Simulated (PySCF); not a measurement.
The aim was a calculation of HFSeZn, singlet, at a GFN2-xTB geometry (such geometries of metal compounds can be far from the true shape) with B3LYP/6-31G, IEF-PCM(water) run with PySCF.

PySCF was given this input:
```python
from pyscf import gto, scf, dft, solvent

mol = gto.M(
    atom='''
Zn    0.876185   -0.218299    0.368298
F     1.300756   -1.870694    0.216390
Se   -1.088205    0.628341   -0.381113
H    -0.993383    2.021626   -0.038589
''',
    basis='6-31g',
    charge=0,
    spin=0,
    verbose=4,
)

mf = dft.RKS(mol)
mf.xc = 'b3lyp'
mf.PCM()
mf.kernel()
```

What the program printed (banner, timings and long lists left out):

```
PySCF version 2.14.0

[INPUT] verbose = 4
[INPUT] num. atoms = 4
[INPUT] num. electrons = 74
[INPUT] charge = 0
[INPUT] spin (= nelec alpha-beta = 2S) = 0
[INPUT] symmetry False subgroup None
[INPUT] Mole.unit = angstrom
[INPUT] Symbol           X                Y                Z      unit          X                Y                Z       unit  Magmom
[INPUT]  1 Zn     0.876185000000  -0.218299000000   0.368298000000 AA    1.655749684452  -0.412525323266   0.695982352225 Bohr   0.0
[INPUT]  2 F      1.300756000000  -1.870694000000   0.216390000000 AA    2.458072594885  -3.535099322867   0.408917836095 Bohr   0.0
[INPUT]  3 Se    -1.088205000000   0.628341000000  -0.381113000000 AA   -2.056409417382   1.187392402835  -0.720199192511 Bohr   0.0
[INPUT]  4 H     -0.993383000000   2.021626000000  -0.038589000000 AA   -1.877221806799   3.820319466300  -0.072922641421 Bohr   0.0

nuclear repulsion = 386.666698910705
number of shells = 29
number of NR pGTOs = 206
number of NR cGTOs = 65
basis = 6-31g
ecp = {}

******** <class 'pyscf.dft.rks.RKS'> ********
method = RKS
initial guess = minao
damping factor = 0
level_shift factor = 0
DIIS = <class 'pyscf.scf.diis.CDIIS'>
diis_start_cycle = 1
diis_space = 8
diis_damp = 0
SCF conv_tol = 1e-09
SCF conv_tol_grad = None
SCF max_cycles = 50
direct_scf = True
direct_scf_tol = 1e-13
XC library pyscf.dft.libxc version 7.1.2
    S. Lehtola, C. Steigemann, M. J. T. Oliveira, and M. A. L. Marques,  SoftwareX 7, 1–5 (2018)
XC functionals = b3lyp
    P. J. Stephens, F. J. Devlin, C. F. Chabalowski, and M. J. Frisch,  J. Phys. Chem. 98, 11623 (1994)
radial grids:
    Treutler-Ahlrichs [JCP 102, 346 (1995); DOI:10.1063/1.469408] (M4) radial grids

becke partition: Becke, JCP 88, 2547 (1988); DOI:10.1063/1.454033
pruning grids: <function nwchem_prune>
grids dens level: 3
symmetrized grids: False
atomic radii adjust function: <function treutler_atomic_radii_adjust>
small_rho_cutoff = 0
Set gradient conv threshold to 3.16228e-05
Initial guess from minao.
tot grids = 65136
init E= -4279.67169455286
  HOMO = -0.293434519148438  LUMO = -0.125269421449187  gap/eV = 4.57601
cycle= 1 E= -4280.6589179802  delta_E= -0.987  |g|= 0.778  |ddm|= 2.01
  HOMO = -0.150798786997199  LUMO = -0.0899457438906253  gap/eV = 1.65590
cycle= 2 E= -4279.50658008635  delta_E= 1.15  |g|= 2.55  |ddm|=  2.4
  HOMO = -0.220058155494584  LUMO = -0.114121215293438  gap/eV = 2.88269
cycle= 3 E= -4280.76645178968  delta_E= -1.26  |g|= 0.265  |ddm|= 1.78
  HOMO = -0.273496202701625  LUMO = -0.109509066980972  gap/eV = 4.46232
cycle= 4 E= -4280.78251506797  delta_E= -0.0161  |g|= 0.165  |ddm|= 0.591
  HOMO = -0.258723967612608  LUMO = -0.113014347307745  gap/eV = 3.96496
cycle= 5 E= -4280.78855227233  delta_E= -0.00604  |g|= 0.0288  |ddm|= 0.178
  HOMO = -0.255457737585103  LUMO = -0.112165908490182  gap/eV = 3.89917
cycle= 6 E= -4280.78869587716  delta_E= -0.000144  |g|= 0.0122  |ddm|= 0.0292
  HOMO = -0.25537703835926  LUMO = -0.111843098945024  gap/eV = 3.90576
cycle= 7 E= -4280.78872073597  delta_E= -2.49e-05  |g|= 0.000887  |ddm|= 0.00935
  HOMO = -0.255583571951061  LUMO = -0.111833821549189  gap/eV = 3.91163
cycle= 8 E= -4280.78872103045  delta_E= -2.94e-07  |g|= 0.000292  |ddm|= 0.002
  HOMO = -0.255542412298914  LUMO = -0.111845468077068  gap/eV = 3.91019
cycle= 9 E= -4280.78872106184  delta_E= -3.14e-08  |g|= 3.14e-05  |ddm|= 0.000505
  HOMO = -0.255543584583114  LUMO = -0.111841473430729  gap/eV = 3.91033
cycle= 10 E= -4280.78872106207  delta_E= -2.32e-10  |g|= 6.61e-06  |ddm|= 5e-05
  HOMO = -0.255542686125247  LUMO = -0.111843224355219  gap/eV = 3.91026
Extra cycle  E= -4280.78872106206  delta_E= 9.09e-12  |g|= 9.36e-06  |ddm|= 2.32e-05
converged SCF energy = -4280.78872106206
```

Question: Find the mistake and give the fix.

Answer: mf.PCM() returns a new object, which wasn't kept. The run ends without an error, but with the wrong result: -4280.78872 Eh against -4280.82870 Eh for the correct input (25.09 kcal/mol). Mend: mf = mf.PCM().
```diff
 mf.xc = 'b3lyp'
-mf.PCM()
+mf = mf.PCM()
+mf.with_solvent.method = 'IEF-PCM'
+mf.with_solvent.eps = 78.3553
 mf.kernel()
```
